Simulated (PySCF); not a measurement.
The geometry has Ih symmetry (within 0.05 Å) and had no frequency check at the DFT level, so a distortion to lower symmetry isn't ruled out.

# [B12(BO)12]2- (charge -2, multiplicity 1)

These are PySCF 2.14.0 with PBE0-D3(BJ)/def2-SVPD // B3LYP-D3(BJ)/def2-SVP values and carry that method's errors.

- HOMO = -5.01 eV
- total energy = -40752.85 eV
- cost = roughly 4 core-hours

```xyz
36

B     -0.8211     1.3084     0.7145
B      0.5429     1.5582    -0.4169
B     -0.5429    -1.5583     0.4169
B      1.0129    -0.9114     1.0198
B     -1.0129     0.9114    -1.0199
B      0.8409     0.8605     1.2038
B     -0.5304    -0.2178     1.6024
B      0.8211    -1.3084    -0.7145
B     -0.8409    -0.8605    -1.2038
B      0.5304     0.2178    -1.6025
B      1.6763     0.1864    -0.2281
B     -1.6763    -0.1864     0.2280
B     -1.6243     2.5877     1.4131
O     -2.2081     3.5170     1.9204
B      1.0740     3.0820    -0.8245
O      1.4601     4.1888    -1.1204
B     -1.0739    -3.0819     0.8248
O     -1.4598    -4.1886     1.1214
B      2.0034    -1.8028     2.0170
O      2.7229    -2.4505     2.7412
B     -2.0033     1.8027    -2.0171
O     -2.7227     2.4503    -2.7416
B      1.6631     1.7021     2.3809
O      2.2602     2.3136     3.2359
B     -1.0489    -0.4308     3.1695
O     -1.4253    -0.5853     4.3080
B      1.6240    -2.5878    -1.4134
O      2.2072    -3.5171    -1.9213
B     -1.6633    -1.7021    -2.3808
O     -2.2607    -2.3136    -3.2357
B      1.0491     0.4310    -3.1695
O      1.4257     0.5861    -4.3078
B      3.3155     0.3685    -0.4508
O      4.5064     0.5006    -0.6125
B     -3.3155    -0.3686     0.4509
O     -4.5063    -0.5011     0.6127
```
Charge -2, spin multiplicity 1.
